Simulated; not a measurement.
All-electron atom: Ge6+ in [Ne] 3s2 3p5 3d9 (not the ground configuration). Calculated with a radial shooting solver on a logarithmic mesh with Libxc functionals: scalar-relativistic Kohn-Sham, LDA (Slater exchange, Perdew-Wang correlation), spin-polarised, spherical densities, finite nucleus; open shells are filled with parallel spins first; Fermi nuclear charge, rms radius 4.0742 fm.

Normalised radial functions P(r) = r R(r), r in bohr:

| r | 3p up |
|---|---|
| 0.001983 | 0.0018 |
| 0.002501 | 0.0027 |
| 0.003154 | 0.0042 |
| 0.003977 | 0.0064 |
| 0.005016 | 0.0099 |
| 0.006326 | 0.0151 |
| 0.007978 | 0.0231 |
| 0.01006 | 0.0350 |
| 0.01269 | 0.0528 |
| 0.016 | 0.0788 |
| 0.02034 | 0.1177 |
| 0.02565 | 0.1706 |
| 0.03235 | 0.2419 |
| 0.0408 | 0.3336 |
| 0.05145 | 0.4440 |
| 0.06489 | 0.5637 |
| 0.08183 | 0.6724 |
| 0.1032 | 0.7355 |
| 0.1301 | 0.7062 |
| 0.1641 | 0.5373 |
| 0.207 | 0.2039 |
| 0.261 | -0.2677 |
| 0.3292 | -0.7824 |
| 0.4151 | -1.1941 |
| 0.5236 | -1.3686 |
| 0.6603 | -1.2621 |
| 0.8327 | -0.9495 |
| 1.05 | -0.5760 |
| 1.324 | -0.2726 |
| 1.67 | -0.0955 |
| 2.106 | -0.0231 |

3p up: eigenvalue -222.61 eV, 1 radial node at r = 0.230 bohr, <r> = 0.627 bohr, 90 % of the charge inside 0.956 bohr.

Cost: the run behind this needed 0.17 s of wall time on one thread (processor not recorded).
